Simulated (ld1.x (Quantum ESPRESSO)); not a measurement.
Which change was made? (Es, RRKJ)

- Element: Es (Z = 99)
- Generator: ld1.x (Quantum ESPRESSO) 7.5
- Type: norm-conserving RRKJ (Kleinman–Bylander form)
- Functional: LDA (PZ)
- Relativity: scalar-relativistic
- Frozen core: [Xe] 4f14 5d10 6s2
- Valence charge: 19
- Reference configuration: 5f11 6p6 6d0.5 7s1.5 7p0
- Partial waves: 6p (bound): rc 2.80 bohr; 6d (bound): rc 4.15 bohr; 5f (bound): rc 1.45 bohr; 7s (bound): rc 2.55 bohr
- Local potential: the s channel
- Core correction: a·sin(br)/r model core inside 1.25 bohr
- rho0: 0.01

Cutoffs, loose and tight: the cutoffs (Ry, on a coarse ladder) from which the occupation-weighted sum of valence levels, in a spherical-Bessel basis at the reference potential, stays within 10 and 1 mRy of its value at 400 Ry. They do not see the model core or the augmentation charge, which bear on the density cutoff. Test errors are all-electron minus pseudo excitation energies from the reference, over the configurations 5f11 6p6 6d0 7s2 7p0; 5f11 6p6 6d0 7s1 7p0; 5f11 6p6 6d0 7s0 7p0; 5f11 6p6 6d0 7s1.5 7p0; 5f9 6p6 6d0 7s0 7p0; 5f11 6p6 6d1 7s1 7p0; 5f11 6p6 6d0 7s0 7p2 (two spin-polarised tests are not counted in the largest error); variants that change the core or the reference have their own tests. The largest error is taken over the tests solved by every variant that gives reliable tests at all, those not shown here included: 5f11 6p6 6d0 7s0 7p0; 5f11 6p6 6d0 7s0 7p2; 5f11 6p6 6d0 7s1 7p0; 5f11 6p6 6d0 7s1.5 7p0; 5f11 6p6 6d0 7s2 7p0; 5f11 6p6 6d1 7s1 7p0; 5f9 6p6 6d0 7s0 7p0.

The base gives: outcome: generated; cutoff, loose: 100 Ry; cutoff, tight: 140 Ry; bound ghosts: none; largest test error (meV): -1405.

Question: After one change the result is: outcome: generated; cutoff, loose: 100 Ry; cutoff, tight: 140 Ry; bound ghosts: none; largest test error (meV): -758. Which change was it?
A. wave 7s (bound): rc 2.55 bohr becomes 7s (bound): rc 1.92 bohr
B. reference 5f10 6p6 6d1 7s2 7p0
C. core [Xe] 4f14 5d10, valence charge 21; reference 5f10 6s2 6p6 6d1 7s2 7p0; waves now 6s (bound): rc 1.30 bohr; 6p (bound): rc 1.50 bohr; 5f (bound): rc 0.90 bohr; 6d (bound): rc 3.15 bohr; local potential the d channel; core correction none

Answer: B. The others give: core [Xe] 4f14 5d10, valence charge 21; reference 5f10 6s2 6p6 6d1 7s2 7p0; waves now 6s (bound): rc 1.30 bohr; 6p (bound): rc 1.50 bohr; 5f (bound): rc 0.90 bohr; 6d (bound): rc 3.15 bohr; local potential the d channel; core correction none → outcome: failed: compute_phi: phi has nodes before r_c | wave 7s (bound): rc 2.55 bohr becomes 7s (bound): rc 1.92 bohr → outcome: failed: run_pseudo: Errors in PS-KS equation.

Time and hardware: 4 timed runs behind this (2 unconverged or failed) lasted 0.19 to 4.8 s of wall time each, on one thread (processor not recorded).
